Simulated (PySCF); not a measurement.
Compound: PhCH2CHF2, C8H8F2.
Structure used (PBE0-D3(BJ)/def2-SVP), in Å, numbered top down from 1:
```xyz
18
C8H8F2 angstrom
F      2.455    0.352    1.446
C      2.517    0.223    0.099
F      3.763   -0.202   -0.211
C      1.501   -0.786   -0.383
C      0.079   -0.345   -0.172
C     -0.701    0.090   -1.248
C     -2.009    0.529   -1.052
C     -2.556    0.541    0.229
C     -1.786    0.112    1.310
C     -0.480   -0.327    1.112
H      2.370    1.224   -0.344
H      1.713   -1.728    0.148
H      1.697   -0.961   -1.451
H     -0.278    0.079   -2.257
H     -2.604    0.861   -1.906
H     -3.581    0.884    0.386
H     -2.208    0.118    2.318
H      0.120   -0.656    1.963
```

Linear response at CAM-B3LYP/def2-SVPD (PySCF, frozen core in the response, non-relativistic).

Static isotropic polarisability: 92.85 au (13.76 Å³), principal values 63.5, 97.7, 117.4 au.

Problem. What is the polarisability at 1064 nm and at the sodium D line?

Solution. 93.81 au at 1064 nm (+1.0 %), 96.14 au at 589.3 nm (+3.5 %). The rise at 589.3 nm is 3.42 times that at 1064 nm; a pure ω² law gives 3.26. The lowest singlet lies at 229 nm, shorter than both wavelengths.

Problem. What is the isotropic C6 coefficient between two such molecules, C6 = (3/π)∫α(iω)² dω?

Solution. 3520 au (Eh·bohr⁶) by a ten-point quadrature over imaginary frequencies, which is 2100 eV·Å⁶ or 203 J·nm⁶/mol.

Problem. Which effective excitation energy ω̄ makes London's formula C6 = (3/4)α²ω̄ exact here?

Solution. ω̄ = 4·C6/(3α²) = 0.544 Eh = 14.8 eV. A one-pole form α(ω) = α/(1 − ω²/ω̄²) fitted to the 1064 nm value gives 11.5 eV. London's choice of the ionisation energy (9.25 eV, ΔSCF at the same level) gives C6 = 2200 au, 38 % too low.

Problem. What three-body coefficient follows from the one-pole estimate C9 = (3/4)·α·C6?

Solution. 245000 au. This is an estimate from the two numbers above, not a computed integral.

Problem. How anisotropic is the static polarisability, by Δα² = ½[(α1 − α2)² + (α2 − α3)² + (α3 − α1)²]?

Solution. Δα = 47.2 au, or 0.51 of the isotropic value.

Problem. What molar refraction at the D line follows from R = (4π/3)·N_A·α′, with α′ the polarisability volume?

Solution. α′ = 14.25 Å³ gives R = 35.94 cm³/mol, for isolated, non-vibrating species.

One conformer stands for the species.

Time and hardware: of two timed runs behind this (TDDFT CAM-B3LYP/def2-SVPD; inputs of 18 atoms), the shorter took 80 s of wall time and the longer 4.7 min, on one thread (processor not recorded).
